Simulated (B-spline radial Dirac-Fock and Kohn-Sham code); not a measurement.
## Elastic scattering of 126 eV electrons by the free francium atom

These are calculated numbers from a B-spline atomic structure program; the model is relativistic (Dirac) partial waves in the static field of the Dirac-Fock atom with Furness-McCarthy exchange, without polarisation or absorption potentials. Below a few hundred eV the neglected polarisation potential matters, most of all at small angles.

Input file task.json (cfg lists n, l and occupation; rrms is the nuclear radius in fm):

```json
{"items": [{
  "Z": 87,
  "q": 0,
  "cfg": [[1, 0, 2], [2, 0, 2], [2, 1, 6], [3, 0, 2], [3, 1, 6], [3, 2, 10], [4, 0, 2], [4, 1, 6], [4, 2, 10], [4, 3, 14], [5, 0, 2], [5, 1, 6], [5, 2, 10], [6, 0, 2], [6, 1, 6], [7, 0, 1]],
  "A": 223,
  "rrms": 5.6951,
  "do": "elastic",
  "energies": [[126.0, 0]],
  "theta": [0, 0.5, 1, 2, 4, 8, 12, 16, 24, 32, 45, 60, 75, 90, 105, 120, 135, 150, 165, 180]
}]}
```

Run with: `python xray2_run.py task.json out`

```
θ (°)  dσ/dΩ (Å²/sr)  Sherman function
    0           46.3             0.000
  0.5           46.1             0.000
    1           45.5            -0.001
    2           43.2            -0.001
    4           35.3            -0.003
    8           17.7            -0.009
   12           8.04            -0.018
   16           4.52            -0.022
   24           2.56             0.012
   32           1.74             0.073
   45          0.672             0.172
   60          0.282            -0.105
   75          0.413            -0.203
   90          0.437            -0.077
  105          0.157             0.090
  120         0.0556             0.230
  135          0.114            -0.075
  150         0.0712            -0.197
  165          0.297            -0.019
  180          0.547             0.000
```

The total elastic cross section is 8.91 Å², the first transport cross section 2.98 Å² and the second, weighted with (3/2) sin²θ, 4.43 Å². The mean deflection is ⟨1 − cos θ⟩ = 0.335, and 11 % of the collisions scatter beyond 90°.

On this grid of angles the cross section has minima near 60°, 120°, 150°, from interference among the few low partial waves with large phase shifts.
